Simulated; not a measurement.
Reactions of `N=[C](O)[AlH][F]`.

Computed with an electronic-structure code on PBE0-D4/def2-TZVP structures; ΔE is electronic, products minus reactants. CBS: MP2 limit from def2 TZ/QZ plus the TZ coupled-cluster correction, frozen cores. This one scheme is used for every species. For Ge, Se outer-core shells are correlated without core-valence functions, which leaves a few kJ/mol of doubt a bond. Scalar relativity is left out up to krypton. One conformer a species, not always the lowest. Close contacts that the SMILES don't draw, and that count in the energies: Al···F 1.96 Å in `FC[S][AlH][F]`; Al···F 1.96 Å in `[F][AlH][SiH2][SiH2][AlH2]`.

| reaction | CCSD/CBS(def2) (kcal/mol) | CCSD(T)/CBS(def2) (kcal/mol) |
| --- | --- | --- |
| `N=[C](O)[AlH][F]` + `[NH2][AlH2]` → `N=C(O)[NH][AlH2]` + `[F][AlH2]` | -1.1 | -0.6 |
| `N=[C](O)[AlH][F]` + `FCS` → `FC[S][AlH][F]` + `N=CO` | -34.8 | -34.9 |
| `N=[C](O)[AlH][F]` + `[OH][AlH][SH]` → `[OH][Al]([SH])[AlH][F]` + `N=CO` | -7.2 | -6.9 |
| `N=[C](O)[AlH][F]` + `P[SiH2][SeH]` → `[F][AlH][PH2]` + `N=C(O)[SiH2][SeH]` | -4.1 | -4.0 |
| `N=[C](O)[AlH][F]` + `[AlH2][SiH2][SiH3]` → `[F][AlH][SiH2][SiH2][AlH2]` + `N=CO` | -20.0 | -20.5 |
| `N=[C](O)[AlH][F]` + `[NH2][ZnH]` → `[NH2][Zn][AlH][F]` + `N=CO` | -12.9 | -12.3 |
| `N=[C](O)[AlH][F]` + H₂ → `N=CO` + `[F][AlH2]` | -9.3 | -7.9 |
| `N=[C](O)[AlH][F]` + `[SiH3][CH2][GeH2][SH]` → `N=[C](O)[AlH][SH]` + `[F][GeH2][CH2][SiH3]` | 13.0 | 13.0 |
| `N=[C](O)[AlH][F]` + PH₃ → `[F][AlH][PH2]` + `N=CO` | -15.6 | -15.4 |
| `N=[C](O)[AlH][F]` + `N=C=O` → `O=C=[N][AlH][F]` + `N=CO` | -40.3 | -39.1 |

Largest T1 diagnostic: 0.018, for `N=C=O`.

Wall-clock times of runs on species here (2 to 12 atoms): PBE0-D4/def2-TZVP relaxation (23 runs), 0.15 s to 1.7 min each; PBE0-D4/def2-TZVP vibrational analysis (18 runs), 0.15 s to 3.9 min each. They ran on 2 to 4 threads of various AMD EPYC, Arm Neoverse and Intel Xeon processors (where recorded). Some hosts were shared with other jobs. The program was a development build.
